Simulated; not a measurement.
Species: the plutonium ion Pu11+. Configuration: [Xe] 4f14 5d(3/2: 4, 5/2: 5) 6s2 6p(1/2: 2, 3/2: 2) (not the ground configuration).

Method: Dirac Kohn-Sham, relativistic LDA (MacDonald-Vosko exchange, VWN5 correlation), spin-unpolarised, spherical densities, finite nucleus; Fermi nuclear charge, rms radius 5.8948 fm; computed with a radial shooting solver on a logarithmic mesh with Libxc functionals.

Energy parts (eV):
part                       energy
total                  -804047.15
kinetic                 990123.83
electron-nucleus      -2066749.17
Hartree                 283507.71
exchange-correlation    -10929.51

Orbitals (lengths in bohr, moments of r in powers of bohr; <r^-3> diverges for s and p1/2; r(max) is where P^2 peaks; r(90%) holds 90 % of the orbital's charge):
orbital  occ.  eigenvalue (eV)  <r^-3>       <r^4>    r(max)  r(90%)
1s1/2       2        -121092.6       -   1.784e-07  0.007868  0.0247
2s1/2       2        -22980.30       -  0.00002391   0.04724  0.0871
2p1/2       2        -22215.77       -  0.00001355   0.03350  0.0753
2p3/2       4        -18024.05   37800  0.00002636   0.04265  0.0891
3s1/2       2        -5990.426       -   0.0008467    0.1333   0.211
3p1/2       2        -5635.898       -   0.0007131    0.1232   0.203
3p3/2       4        -4663.137    9470    0.001157    0.1413   0.229
3d3/2       4        -4095.665    1695   0.0007258    0.1083   0.205
3d5/2       6        -3899.276    1290   0.0008331    0.1131   0.212
4s1/2       2        -1685.735       -     0.01694    0.2961   0.444
4p1/2       2        -1523.546       -     0.01709    0.2915   0.446
4p3/2       4        -1266.172    2535     0.02647    0.3265   0.498
4d3/2       4        -1005.969   428.3     0.02724    0.3134   0.503
4d5/2       6        -958.5840   316.9     0.03070    0.3234   0.518
4f5/2       6        -614.7759   79.76     0.03099    0.2728   0.521
4f7/2       8        -602.0925   74.46     0.03281    0.2771   0.528
5s1/2       2        -520.1566       -      0.2831    0.6087   0.895
5p1/2       2        -454.9919       -      0.3299    0.6236   0.931
5p3/2       4        -389.7404   646.2      0.4998    0.6931    1.03
5d3/2       4        -291.9019   95.03      0.7390    0.7381    1.14
5d5/2       5        -281.5194   69.98      0.8255    0.7595    1.18
6s1/2       2        -206.0692       -       4.030     1.209    1.73
6p1/2       2        -182.3097       -       5.144     1.277    1.85
6p3/2       2        -164.7445   177.6       7.289     1.405    2.01

The highest occupied level is 6p3/2 at -164.74 eV. Summed over all electrons, <r^2> = 27.54 bohr^2, which gives a Langevin (diamagnetic) susceptibility term of -21.8 x 10^-6 cm^3/mol. The density falls to 0.001 e/bohr^3 at r = 2.69 bohr. The electron density at the nucleus is 7.115e+06 e/bohr^3.

The calculation behind this took 0.18 s of wall time on one thread (processor not recorded).
